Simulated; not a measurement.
Gas-phase electronic energies from the program, PBE0-D4/def2-TZVP geometries. CCSD(T)/CBS adds triple-zeta CCSD(T) − MP2 to the extrapolated MP2 energy (def2 sets, frozen cores). This one scheme is used for every species. DFT in def2-TZVPP. def2 core potentials past Kr. For Sn outer-core shells are correlated without core-valence functions, which leaves a few kJ/mol of doubt a bond. Each species was taken in one conformer, which may not be the lowest.

`C[S][Sn][S]C` + HCl → `C[S][Sn][Cl]` + CH₃SH  (ligand exchange at the Sn–S bond)

```tsv
level	ΔE (kJ/mol)
ωB97X-V	-60.7
BHLYP	-70.2
RPA@PBE/def2-TZVPP	-50.2
HF/CBS(def2)	-79.5
```

Problem. What does CCSD(T)/CBS give? (An estimate is asked.)

Solution. The program gave: -51.7 kJ/mol. The listed levels differ from it by -9.0, -18.5, 1.5, -27.8 kJ/mol.

Largest T1 diagnostic among the species: 0.016.

Leaving LDA and LC-ωPBE aside and taking each functional with its dispersion term where it has one, the values, not all of them listed here, spread over 13.3 kJ/mol, from ωB97X-V to revPBE-D4. LDA lies +10.2 kJ/mol from PBE without D4. From BLYP to BHLYP (50 % exact exchange), in def2-TZVPP and without D4, ΔE moves by −3.0 kJ/mol. The D4 term adds +12.2 kJ/mol with B3LYP and +7.0 kJ/mol with PBE0; it sums over pairs of atoms, weighted by their polarisabilities, and B3LYP, whose exchange is more repulsive, gets the larger term.

B3LYP here is the variant with VWN-RPA as its local correlation; programs differ in this.

CCSD(T)/CBS has its own doubt, a few kJ/mol and more with outer-core shells, so smaller differences from it don't rank the levels.

Wall-clock times of runs on species here (2 to 11 atoms): revPBE-D4/def2-TZVPP single point (4 runs), 0.2 to 5.5 s each on 2 to 4 threads, plus one NVIDIA H100 GPU for one of the runs; PBE0-D4/def2-TZVP relaxation (4 runs), 0.65 to 57 s each on 2 to 4 threads, plus one NVIDIA H100 GPU for one of the runs. They ran on AMD EPYC 7R13 or Intel Xeon 6975P-C (where recorded). Some hosts and some GPUs were shared with other jobs. The program was a development build.
